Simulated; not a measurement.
Isolated molecules relaxed with PBE0-D4/def2-TZVP; ΔE leaves out vibrations. CCSD(T)/CBS adds triple-zeta CCSD(T) − MP2 to the extrapolated MP2 energy (def2 sets, frozen cores). Functionals use def2-TZVPP. One conformer a species, not always the lowest.

Consider the isomerisation: `C=C1[SiH2]C1=C` → `C=CC1=C[SiH2]1`.

```csv
level,ΔE (kJ/mol)
PBE0-D4,-45.6
ωB97M-V,-52.2
SCS-MP2/def2-TZVPP,-53.3
CCSD/CBS(def2),-53.7
```

(1) What does CCSD(T)/CBS give? (Best estimate.)

Largest T1 diagnostic among the species: 0.013.

## Answers

(1) The calculation gave: -50.2 kJ/mol. The listed levels differ from it by 4.6, -2.0, -3.1, -3.5 kJ/mol.

In def2-TZVPP, CCSD(T) changes the Hartree–Fock value by +14.5 kJ/mol (the triples alone add +3.5 kJ/mol) and MP2 changes it by +10.3 kJ/mol. From PBE to PBE0 (25 % exact exchange), in def2-TZVPP and without D4, ΔE moves by −8.9 kJ/mol.

CCSD(T)/CBS has its own doubt, a few kJ/mol and more with outer-core shells, so smaller differences from it don't rank the levels.

Wall times of runs on species here (11 atoms): PBE0-D4/def2-TZVPP single point (2 runs), 3.8 s each; PBE0-D4/def2-TZVP vibrational analysis, 2.6 min. They ran on 4 threads of AMD EPYC 7R43 or Arm Neoverse V1. The hosts were shared with other jobs. The program was a development build.
